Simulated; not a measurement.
Input (RPA@PBE/def2-QZVPP): A basis named .json is the Basis Set Exchange file of that set.

Input:
```yaml
crystal:
  periodic: [false, false, false]
  atoms:
    - {symbol: Ce, position_ang: [0.00000000, 0.00000000, 0.00000000]}
basis:
  gaussian:
    orbitals: def2-QZVPP.json
hamiltonian:
  xc: pbe
magnetization: {spin_polarized: true, initial_magnetization: 2}
correlation: {method: rpa, electrons: outside_noble_gas}
scf: {lower_state_search: full}
```

Output:

```
Functional definition: PBE
integrals: 0.15 GiB planned
903 factors; integrals over basis functions are off by at most 1.9e-4 eV
mean field: 0.56 GiB planned
mean field evaluation 1: about -12876.1952 eV, gradient 1.2e2 eV
mean field evaluation 2: about -12876.1878 eV, gradient 1.2e2 eV
mean field evaluation 4: about -12903.3560 eV, gradient 9.0e1 eV
mean field evaluation 8: about -12876.2873 eV, gradient 1.2e2 eV
mean field evaluation 16: about -12923.0247 eV, gradient 6.1e0 eV
mean field evaluation 32: about -12923.4027 eV, gradient 7.3e-2 eV
mean field evaluation 64: about -12919.0329 eV, gradient 1.5e-1 eV
mean field evaluation 96: about -12920.5289 eV, gradient 3.4e1 eV
mean field evaluation 128: about -12922.7556 eV, gradient 4.1e-3 eV
mean field evaluation 160: about -12918.8762 eV, gradient 3.5e0 eV
mean field evaluation 192: about -12919.0679 eV, gradient 2.8e-6 eV
mean field evaluation 224: about -12923.3991 eV, gradient 1.3e-1 eV
mean field evaluation 256: about -12923.4027 eV, gradient 3.7e-3 eV
mean field evaluation 288: about -12923.3993 eV, gradient 1.0e-1 eV
mean field evaluation 320: about -12923.4026 eV, gradient 3.5e-2 eV
mean field evaluation 352: about -12923.3928 eV, gradient 1.8e-1 eV
mean field evaluation 384: about -12923.3794 eV, gradient 2.1e-1 eV
mean field evaluation 416: about -12923.4027 eV, gradient 2.0e-4 eV
mean field evaluation 448: about -12922.7882 eV, gradient 3.3e0 eV
mean field evaluation 480: about -12923.4027 eV, gradient 5.0e-4 eV
mean field evaluation 512: about -12923.4027 eV, gradient 3.4e-3 eV
mean field evaluation 544: about -12923.4027 eV, gradient 1.6e-3 eV
mean field evaluation 576: about -12923.4021 eV, gradient 1.3e-1 eV
mean field evaluation 608: about -12923.4027 eV, gradient 9.9e-3 eV
mean field evaluation 640: about -12923.4022 eV, gradient 1.9e-1 eV
mean field evaluation 672: about -12922.8242 eV, gradient 5.5e0 eV
mean field evaluation 704: about -12923.4027 eV, gradient 1.6e-2 eV
mean field evaluation 736: about -12923.3985 eV, gradient 1.1e0 eV
mean field evaluation 768: about -12923.3993 eV, gradient 6.9e-2 eV
mean field evaluation 800: about -12922.1918 eV, gradient 1.3e0 eV
mean field evaluation 832: about -12920.3331 eV, gradient 2.0e1 eV
mean field evaluation 864: about -12922.0166 eV, gradient 2.5e1 eV
mean field -12923.40271090 eV, -474.9262898284 hartree, gradient 2.4e-9 eV, S^2 2.087374; 24 other end points of the search recorded, 0 dependent functions left out
13 core orbitals not correlated
reference -12883.42220572 eV, -473.4570333631 hartree; 3, 1 occupied and 125, 127 virtual orbitals, 903 factors
Total energy: -12888.13436215 eV, -473.6302019179 hartree
```
